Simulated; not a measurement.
Stretching the B1–H3 bond in ammonia borane (SMILES [BH3-][NH3+]) (multiplicity 1 held, fragments rigid). Energies count from the point at 1.208 Å.
Geometry at that point (charge 0, multiplicity 1):
```
atom    x (Å)    y (Å)    z (Å)
----  -------  -------  -------
B     -0.9203   0.1316  -0.0195
N      0.7209  -0.1031   0.0153
H     -1.3246  -0.6219  -0.8730
H     -1.0623   1.2986  -0.2980
H     -1.2988  -0.1498   1.0928
H      0.9452  -1.0672   0.2439
H      1.1584   0.4938   0.7113
H      1.1375   0.1100  -0.8865
```

R- and RO- levels are restricted; in cc, def2 and unpolarised 6-31G sets they are followed outwards from rest. U- levels take the lowest unrestricted solution at each point, which mixes spins at long bonds. Levels need not reach the same state.

Cores are frozen in the correlated methods.

Run with an electronic-structure code (Gaussian orbitals).

One of these levels gives 88.96 kcal/mol for the energy at R = 3.866 Å. Name it.
A) U-r2SCAN/cc-pVTZ
B) R-MP2/cc-pVTZ
C) R-CCSD(T)/cc-pVTZ
D) R-PBE/cc-pVTZ

C, R-CCSD(T)/cc-pVTZ. The others give 117.05 (R-PBE/cc-pVTZ), 101.02 (U-r2SCAN/cc-pVTZ), 140.46 (R-MP2/cc-pVTZ). The R-CCSD(T) value is a failure of the method at this long bond, not the bond's true energy: the closed-shell reference breaks down (T1 = 0.13) and the perturbative triples overshoot, pulling the energy too low.

Doubts at one or more of the structures used: a restricted determinant that unrestricted orbitals would lower (R-PBE/cc-pVTZ, R-MP2/cc-pVTZ, R-CCSD(T)/cc-pVTZ); a spin-contaminated determinant (U-r2SCAN/cc-pVTZ); other coupled-cluster roots lie near (R-CCSD(T)/cc-pVTZ); T1 above 0.05 (R-CCSD(T)/cc-pVTZ).

The program is a code for electronic structure.
